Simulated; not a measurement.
One change: `[CH3][Al]([CH3])[BH][SiH3]` becomes `[CH3][Al]([CH3])[OH]`.

PBE0-D4/def2-TZVP geometries, multiplicity 1. Each molecule was computed in one conformer, which needn't be the lowest.

| property | `[CH3][Al]([CH3])[BH][SiH3]` |
| --- | --- |
| LUMO energy (B3LYP/def2-TZVPP) / eV | -2.68 |
| LUMO energy (PBE/def2-TZVPP) / eV | -3.46 |
| size of the dipole moment (PBE/def2-TZVPP) / D | 1.07 |
| HOMO–LUMO gap (B3LYP/def2-TZVPP) / eV | 4.01 |
| HOMO energy (B3LYP/def2-TZVPP) / eV | -6.69 |
| HOMO energy (PBE/def2-TZVPP) / eV | -5.75 |

Give the same properties after the change, and the shifts. (Estimate.)

The program gave:
```csv
property,`[CH3][Al]([CH3])[OH]`,shift
LUMO energy (B3LYP/def2-TZVPP) / eV,-0.16,2.52
LUMO energy (PBE/def2-TZVPP) / eV,-0.69,2.77
size of the dipole moment (PBE/def2-TZVPP) / D,1.21,0.14
HOMO–LUMO gap (B3LYP/def2-TZVPP) / eV,7.25,3.24
HOMO energy (B3LYP/def2-TZVPP) / eV,-7.41,-0.72
HOMO energy (PBE/def2-TZVPP) / eV,-6.33,-0.58
```

With PBE0 the HOMO falls by 0.75 eV and the LUMO rises by 2.62 eV, so the gap widens by about 3.37 eV. PBE moves the HOMO by -0.58 eV and ωB97M-V by -0.89 eV. Dipoles are sizes alone; their direction can turn.

B3LYP here is the variant with VWN-RPA as its local correlation; programs differ in this.

Positive LUMOs are unbound, so they and the gaps depend on the basis.

Wall-clock times of runs on species here (11 to 15 atoms): PBE0-D4/def2-TZVPP single point (2 runs), 1.6 to 6.5 s each on 2 to 4 threads; PBE0-D4/def2-TZVP vibrational analysis, 4.7 min on 2 threads. The processor was AMD EPYC 9R45 (where recorded). Some hosts were shared, and the program was a development build.
